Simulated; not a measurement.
Reactions of C$_{3}$H$_{9}$BSi (`C=CBC[SiH3]`).

Computed with an electronic-structure code on PBE0-D4/def2-TZVP structures; ΔE is electronic, products minus reactants. CCSD(T)/CBS is the MP2 limit (def2-TZVPP, def2-QZVPP) plus CCSD(T) − MP2 in def2-TZVPP, frozen cores. This one scheme is used for every species. Elements past krypton have def2 core potentials. For Ga, I outer-core shells are correlated without core-valence functions, which leaves a few kJ/mol of doubt a bond. Scalar relativity is left out up to krypton. Each species was taken in one conformer, which may not be the lowest.

```
                                                             reaction  CCSD(T)/CBS(def2) (kJ/mol)
         `C=CBC[SiH3]` + `[NH2][GaH2]` → `C=C[NH][GaH2]` + `BC[SiH3]`                          58
                             `C=CBC[SiH3]` + HI → `[SiH3]CI` + `BC=C`                          61
                  `C=CBC[SiH3]` + `OB(O)O` → `C=COB(O)O` + `BC[SiH3]`                           ?
                             `C=CBC[SiH3]` + HI → `C=CBI` + `C[SiH3]`                         -67
                            `C=CBC[SiH3]` + BH₃ → `BBC=C` + `C[SiH3]`                           ?
`C=CBC[SiH3]` + `F[SiH2]O[SiH2]F` → `F[SiH2]BC[SiH3]` + `C=CO[SiH2]F`                         241
```

Question: Fill in the missing values. (Best estimate.)

Answer: the program gave: `C=CBC[SiH3]` + `OB(O)O` → `C=COB(O)O` + `BC[SiH3]`: +90.7 kJ/mol; `C=CBC[SiH3]` + BH₃ → `BBC=C` + `C[SiH3]`: +21.6 kJ/mol.

Largest T1 diagnostic: 0.014, for `C=C[NH][GaH2]`.

Wall-clock times of runs on species here (2 to 14 atoms): PBE0-D4/def2-TZVPP single point (16 runs), 0.35 to 3.9 s each; PBE0-D4/def2-TZVP relaxation (16 runs), 2 to 87 s each; MP2/def2-QZVPP single point (11 runs), 17 to 38 s each; PBE0-D4/def2-TZVP vibrational analysis (12 runs), 3.5 s to 2.6 min each. They ran on 2 to 4 threads of various AMD EPYC, Arm Neoverse and Intel Xeon processors (where recorded). Some hosts were shared, so the times are rough. The program was a development build.
